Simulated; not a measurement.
Rb27+, configuration 1s1.5 2s2 2p6 3d0.5 (fractional occupations, a model configuration).

Calculated with a radial shooting solver on a logarithmic mesh with Libxc functionals: Dirac Kohn-Sham, LDA (Slater exchange, Perdew-Wang correlation), spin-unpolarised, spherical densities, finite nucleus; open shells fill j = l - 1/2 first; Fermi nuclear charge, rms radius 4.2036 fm.

Energy parts (hartree):
part                       energy
total                 -2183.12974
kinetic                2251.68069
electron-nucleus      -4709.24203
Hartree                 325.68879
exchange-correlation    -51.25719

Orbitals (lengths in bohr, moments of r in powers of bohr; <r^-3> diverges for s and p1/2; r(max) is where P^2 peaks; r(90%) holds 90 % of the orbital's charge):
orbital  occ.  eigenvalue (hartree)   r(max)     <r^2>  r(90%)  <r^-3>
1s1/2     1.5             -609.9017  0.02623  0.002168  0.0718       -
2s1/2       2             -122.6982   0.1472   0.03506   0.266       -
2p1/2       2             -116.9842   0.1144   0.02632   0.239       -
2p3/2       4             -114.5524   0.1177   0.02759   0.244    1689
3s1/2       0             -48.96685   0.3983    0.2003   0.608       -
3p1/2       0             -47.03924   0.3773    0.1856   0.593       -
3p3/2       0             -46.43761   0.3832    0.1907   0.601   422.6
3d3/2     0.5             -43.60357   0.3038    0.1473   0.544   68.31
3d5/2       0             -43.46593   0.3053    0.1486   0.546   65.97
4d3/2       0             -24.04402   0.7378    0.6166    1.06   28.21
4d5/2       0             -23.98659   0.7400    0.6200    1.07   27.14
4f5/2       0             -23.41743   0.5723    0.4632   0.934   8.284
4f7/2       0             -23.39561   0.5732    0.4645   0.935   8.217

The highest occupied level is 3d3/2 at -1186.5 eV. The configuration is held as typed, so some empty levels lie below it. The electron density at the nucleus is 4.222e+04 e/bohr^3. Summed over all electrons, <r^2> = 0.3100 bohr^2, which gives a Langevin (diamagnetic) susceptibility term of -0.246 x 10^-6 cm^3/mol. The density falls to 0.001 e/bohr^3 at r = 0.91 bohr.

The run behind this took 0.07 s on one thread (processor not recorded).
